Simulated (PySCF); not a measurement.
Job file and geometry (Å, from GFN2-xTB) of an NMR shielding run on `[SiH3][GeH2][Si@H]([SiH2]N)N`, GeH$_{12}$N$_{2}$Si$_{3}$, PySCF, GIAO PBE0/pcSseg-1 NMR shielding, non-relativistic, gas phase; density fitting, a coarse starting grid and PySCF grid level 2 are the driver's defaults:

```
$ OMP_NUM_THREADS=1 python probes_run.py task.json out

{"job": {"kind": "nmr", "xc": "PBE0", "basis": "pcSseg-1"}, "charge": 0, "multiplicity": 1}
N     -1.074809     1.911348    -0.644056
Si    -2.058122     0.656605     0.028393
Si    -0.912187    -1.247756    -0.577024
N     -0.771122    -2.259830     0.818342
Ge     1.302223    -0.728050    -1.202150
Si     2.542222     1.016373    -0.261586
H     -0.815850     1.850905    -1.616738
H     -1.287639     2.871044    -0.421964
H     -2.117135     1.003932     1.452016
H     -3.462737     0.689014    -0.434766
H     -1.559408    -1.950026    -1.717055
H     -1.605085    -2.541349     1.307941
H     -0.129708    -3.036760     0.779943
H      2.164200    -1.987956    -1.202615
H      1.298966    -0.498773    -2.710593
H      2.236100     1.171061     1.161286
H      2.253816     2.289876    -0.925087
H      3.987515     0.796658    -0.375464
```

Q: Write the output of this run.

A: 
```
coarse grid: 66560 points
cycle   1  E = -3061.1210513043  dE = -4.683e-01  |g| = 9.821e-01  |ddm| = 3.901e+00
cycle   2  E = -3061.0450238871  dE =  7.603e-02  |g| = 1.098e+00  |ddm| = 1.392e+00
cycle   3  E = -3061.2143441008  dE = -1.693e-01  |g| = 1.484e-01  |ddm| = 1.004e+00
cycle   4  E = -3061.2189038612  dE = -4.560e-03  |g| = 4.877e-02  |ddm| = 1.677e-01
cycle   5  E = -3061.2192018811  dE = -2.980e-04  |g| = 7.121e-03  |ddm| = 3.797e-02
cycle   6  E = -3061.2192108625  dE = -8.981e-06  |g| = 1.095e-03  |ddm| = 9.677e-03
final grid: 135264 points
cycle   7  E = -3061.2192044681  dE = -9.338e-08  |g| = 1.249e-03  |ddm| = 4.431e-03
cycle   8  E = -3061.2192043831  dE =  8.503e-08  |g| = 1.690e-03  |ddm| = 3.696e-03
cycle   9  E = -3061.2192048677  dE = -4.846e-07  |g| = 1.443e-04  |ddm| = 1.657e-03
cycle  10  E = -3061.2192048740  dE = -6.334e-09  |g| = 1.319e-05  |ddm| = 2.529e-04
cycle  11  E = -3061.2192048740  dE = -2.137e-11  |g| = 5.036e-06  |ddm| = 1.766e-05
converged SCF energy = -3061.2192048740

GIAO shielding tensors (ppm)
atom      isotropic    diamagn.    paramagn.     s11        s22        s33       span
  0 N      262.354     317.931     -55.577    226.159    255.472    305.431     79.272
  1 Si     399.528     879.826    -480.298    357.067    372.776    468.742    111.674
  2 Si     379.714     880.233    -500.519    332.775    361.586    444.781    112.006
  3 N      268.269     314.777     -46.508    225.657    260.212    318.937     93.280
  4 Ge    1738.929    2760.836   -1021.907   1697.691   1728.500   1790.596     92.905
  5 Si     455.408     880.368    -424.960    434.155    459.735    472.334     38.179
  6 H       32.391      33.110      -0.719     25.885     30.079     41.211     15.326
  7 H       31.648      30.328       1.321     23.446     27.065     44.434     20.988
  8 H       26.783      29.812      -3.029     24.164     24.916     31.270      7.105
  9 H       26.509      28.110      -1.601     22.323     24.662     32.541     10.218
 10 H       25.803      28.875      -3.073     21.890     24.251     31.267      9.376
 11 H       32.013      29.782       2.231     23.153     28.091     44.794     21.641
 12 H       31.857      30.751       1.106     22.841     29.962     42.768     19.927
 13 H       28.374      30.910      -2.536     21.472     23.165     40.485     19.013
 14 H       28.583      31.105      -2.522     22.369     22.816     40.565     18.196
 15 H       27.876      29.254      -1.378     23.909     26.386     33.333      9.425
 16 H       28.038      29.179      -1.141     23.906     26.680     33.528      9.621
 17 H       28.004      28.672      -0.668     23.642     25.450     34.919     11.277
```

Relativistic effects, spin–orbit coupling among them, are left out; they matter for Ge and for the light atoms bonded to it.

Size and cost of the density-fitted run: 207 basis functions, 92 s wall time on 1 thread of an Arm Neoverse N1, shared host; peak memory 1 GiB.
